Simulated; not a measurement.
**Nudged elastic band run: Al27H2S**

The input (input.yaml):

```yaml
crystal:
  lattice:
    - [8.591347, 0.0, 0.0]
    - [4.295674, 7.440325, 0.0]
    - [0.0, 0.0, 15.676537]
  atoms:
    - { symbol: Al, position: [0.1111111, 0.1111111, 0.0637896] }
    - { symbol: Al, position: [0.4444444, 0.1111111, 0.0637896] }
    - { symbol: Al, position: [0.7777778, 0.1111111, 0.0637896] }
    - { symbol: Al, position: [0.1111111, 0.4444444, 0.0637896] }
    - { symbol: Al, position: [0.4444444, 0.4444444, 0.0637896] }
    - { symbol: Al, position: [0.7777778, 0.4444444, 0.0637896] }
    - { symbol: Al, position: [0.1111111, 0.7777778, 0.0637896] }
    - { symbol: Al, position: [0.4444444, 0.7777778, 0.0637896] }
    - { symbol: Al, position: [0.7777778, 0.7777778, 0.0637896] }
    - { symbol: Al, position: [-0.11278207, 0.22303688, 0.21536815] }
    - { symbol: Al, position: [0.2216926, 0.22352061, 0.21474612] }
    - { symbol: Al, position: [0.55653883, 0.2232296, 0.21529476] }
    - { symbol: Al, position: [-0.11033566, 0.55579649, 0.21430765] }
    - { symbol: Al, position: [0.22169255, 0.55580894, 0.21420412] }
    - { symbol: Al, position: [0.55659351, 0.55353487, 0.21527125] }
    - { symbol: Al, position: [-0.11038086, 0.8878604, 0.21430241] }
    - { symbol: Al, position: [0.22170866, 0.88806134, 0.21472934] }
    - { symbol: Al, position: [0.55711853, 0.88807233, 0.21460415] }
    - { symbol: Al, position: [0.00083065, -0.00168508, 0.36488919] }
    - { symbol: Al, position: [0.33398621, -0.00043047, 0.36439881] }
    - { symbol: Al, position: [0.66809468, -0.00181253, 0.36459811] }
    - { symbol: Al, position: [0.00080578, 0.33386146, 0.36478001] }
    - { symbol: Al, position: [0.33252801, 0.33365943, 0.36486414] }
    - { symbol: Al, position: [0.66693199, 0.33311848, 0.36613359] }
    - { symbol: Al, position: [0.00172481, 0.66579169, 0.37675108] }
    - { symbol: Al, position: [0.33268029, 0.66702212, 0.36483106] }
    - { symbol: Al, position: [0.66820637, 0.66685864, 0.36460161] }
    - { symbol: S, position: [0.01282129, 0.65885193, 0.54838221] }
    - { symbol: H, position: [-0.1177939, 0.83364432, 0.55791944] }
    - { symbol: H, position: [-0.10904868, 0.60254052, 0.55598123] }
basis:
  ecutwfc: 420.0
kpoints:
  mp_grid: { grid: [3, 3, 1] }
hamiltonian:
  xc: pbesol
scf:
  occupations: { method: gaussian, width: 0.05 }
  lower_state_search: "off"
neb:
  images: 5
  f_tol: 0.05
  initial_path: idpp
  max_iterations: 59
  constraints: [{ sites: [0, 1, 2, 3, 4, 5, 6, 7, 8] }]
  final_atoms:
    - { symbol: Al, position: [0.11111111, 0.11111111, 0.0637896] }
    - { symbol: Al, position: [0.44444446, 0.11111111, 0.0637896] }
    - { symbol: Al, position: [0.77777781, 0.11111111, 0.0637896] }
    - { symbol: Al, position: [0.1111111, 0.44444445, 0.0637896] }
    - { symbol: Al, position: [0.44444445, 0.44444445, 0.0637896] }
    - { symbol: Al, position: [0.77777779, 0.44444445, 0.0637896] }
    - { symbol: Al, position: [0.11111108, 0.77777779, 0.0637896] }
    - { symbol: Al, position: [0.44444443, 0.77777779, 0.0637896] }
    - { symbol: Al, position: [0.77777778, 0.77777779, 0.0637896] }
    - { symbol: Al, position: [-0.11601652, 0.2230786, 0.21032872] }
    - { symbol: Al, position: [0.22071721, 0.22510837, 0.21318087] }
    - { symbol: Al, position: [0.55486114, 0.22517413, 0.2072815] }
    - { symbol: Al, position: [-0.11398226, 0.5585525, 0.21749887] }
    - { symbol: Al, position: [0.22106842, 0.55369936, 0.21189196] }
    - { symbol: Al, position: [0.54870779, 0.55920706, 0.20988318] }
    - { symbol: Al, position: [-0.11426616, 0.89042152, 0.21012738] }
    - { symbol: Al, position: [0.21708369, 0.89198534, 0.2119937] }
    - { symbol: Al, position: [0.551717, 0.89111326, 0.21170196] }
    - { symbol: Al, position: [0.00413284, 0.00207957, 0.36014824] }
    - { symbol: Al, position: [0.33232526, 0.007376, 0.35795503] }
    - { symbol: Al, position: [0.67291207, 0.01054803, 0.35540133] }
    - { symbol: Al, position: [-0.00656381, 0.3291306, 0.36233709] }
    - { symbol: Al, position: [0.36078776, 0.32305854, 0.35508293] }
    - { symbol: Al, position: [0.67067471, 0.33722296, 0.35905695] }
    - { symbol: Al, position: [0.00929412, 0.67833739, 0.36324853] }
    - { symbol: Al, position: [0.33423946, 0.66557971, 0.35818883] }
    - { symbol: Al, position: [0.64895974, 0.67037094, 0.35565082] }
    - { symbol: S, position: [0.05264543, 0.47532545, 0.47889112] }
    - { symbol: H, position: [-0.23844703, 0.79005225, 0.40532625] }
    - { symbol: H, position: [-0.12181911, 0.5645068, 0.50955127] }
  order_check: true
```

Command:

```bash
$ dft run input.yaml --threads 2 --pin off --max-ram 5120MiB --backend cpu --events-out ev --progress --plain --runs-dir out
```

Output, in part (warnings, iteration lines):

```
NEB end point (image 0): max|allowed force component| = 1.136e-2 eV/Å (the criterion of neb.relax_end_points is 1.000e-2)
NEB end point (image 6): max|allowed force component| = 1.377e-2 eV/Å (the criterion of neb.relax_end_points is 1.000e-2)
NEB iter   1: max|band force component| = 2.317e0 eV/Å  barrier→ = 1.3306 eV  barrier← = 1.8976 eV  Δτ_max = 0.2000 Å  (68 SCF iters)
NEB iter   2: max|band force component| = 1.441e0 eV/Å  barrier→ = 0.6451 eV  barrier← = 1.2121 eV  Δτ_max = 0.2000 Å  (46 SCF iters)
NEB iter   3: max|band force component| = 1.526e0 eV/Å  barrier→ = 0.3394 eV  barrier← = 0.9064 eV  Δτ_max = 0.1052 Å  (44 SCF iters)
NEB iter   4: max|band force component| = 5.075e-1 eV/Å  barrier→ = 0.2339 eV  barrier← = 0.8009 eV  Δτ_max = 0.2000 Å  (42 SCF iters)
NEB iter   5: max|band force component| = 7.042e-1 eV/Å  barrier→ = 0.1777 eV  barrier← = 0.7446 eV  Δτ_max = 0.1013 Å  (39 SCF iters)
NEB iter   6: max|band force component| = 4.237e-1 eV/Å  barrier→ = 0.1452 eV  barrier← = 0.7121 eV  CI = image 2  Δτ_max = 0.2000 Å  (39 SCF iters)
NEB iter   7: max|band force component| = 4.514e-1 eV/Å  barrier→ = 0.2031 eV  barrier← = 0.7701 eV  CI = image 2  Δτ_max = 0.1036 Å  (38 SCF iters)
NEB iter   8: max|band force component| = 4.286e-1 eV/Å  barrier→ = 0.2027 eV  barrier← = 0.7697 eV  CI = image 2  Δτ_max = 0.2000 Å  (36 SCF iters)
NEB iter   9: max|band force component| = 3.098e-1 eV/Å  barrier→ = 0.2140 eV  barrier← = 0.7810 eV  CI = image 2  Δτ_max = 0.2000 Å  (39 SCF iters)
NEB iter  10: max|band force component| = 1.877e-1 eV/Å  barrier→ = 0.2127 eV  barrier← = 0.7796 eV  CI = image 2  Δτ_max = 0.2000 Å  (37 SCF iters)
NEB iter  11: max|band force component| = 1.517e-1 eV/Å  barrier→ = 0.2159 eV  barrier← = 0.7829 eV  CI = image 2  Δτ_max = 0.2000 Å  (38 SCF iters)
NEB iter  12: max|band force component| = 2.802e-1 eV/Å  barrier→ = 0.2150 eV  barrier← = 0.7820 eV  CI = image 2  Δτ_max = 0.0981 Å  (35 SCF iters)
NEB iter  13: max|band force component| = 8.735e-2 eV/Å  barrier→ = 0.2142 eV  barrier← = 0.7811 eV  CI = image 2  Δτ_max = 0.0319 Å  (32 SCF iters)
NEB iter  14: max|band force component| = 6.028e-2 eV/Å  barrier→ = 0.2138 eV  barrier← = 0.7808 eV  CI = image 2  Δτ_max = 0.1727 Å  (28 SCF iters)
NEB iter  15: max|band force component| = 5.196e-2 eV/Å  barrier→ = 0.2134 eV  barrier← = 0.7804 eV  CI = image 2  Δτ_max = 0.0726 Å  (33 SCF iters)
NEB iter  16: max|band force component| = 3.067e-2 eV/Å  barrier→ = 0.2133 eV  barrier← = 0.7803 eV  CI = image 2  CI's point: of a kind that is not told: the force calls were inconclusive, a negative curvature could not be distinguished from the path's own, the only one lies far off the path, or fixed occupations may fill a level only in part  Δτ_max = 0.0000 Å  (365 SCF iters)
```

The run converged. By the program's own check the climbing image is of a kind that is not told: the force calls were inconclusive, a negative curvature could not be distinguished from the path's own, the only one lies far off the path, or fixed occupations may fill a level only in part (lowest curvatures found: -1.35 and 0.09 eV/Å²). Limits of this set-up: coarse k mesh, thin slab, slab without dipole correction, odd electron count without spin, no dispersion correction for a molecule that may bind weakly.

Final band (atoms are numbered from 1 in the order of the input):

```
image  path coordinate (Å)  energy (eV)  S28–H29 (Å)  Al22–S28 (Å)
    0                 0.00        0.000         1.36          4.05
    1                 0.93        0.019         1.37          4.25
    2                 1.85        0.213         1.70          4.19
    3                 2.94       -0.258         2.63          4.11
    4                 4.03       -0.374         2.88          3.47
    5                 5.12       -0.491         2.84          2.58
    6                 6.20       -0.567         2.85          2.41
```

The run took 14 min on 2 threads of AMD EPYC 9R45 96-Core Processor (Zen 5), with other jobs on the host, peak memory 2.7 GiB.
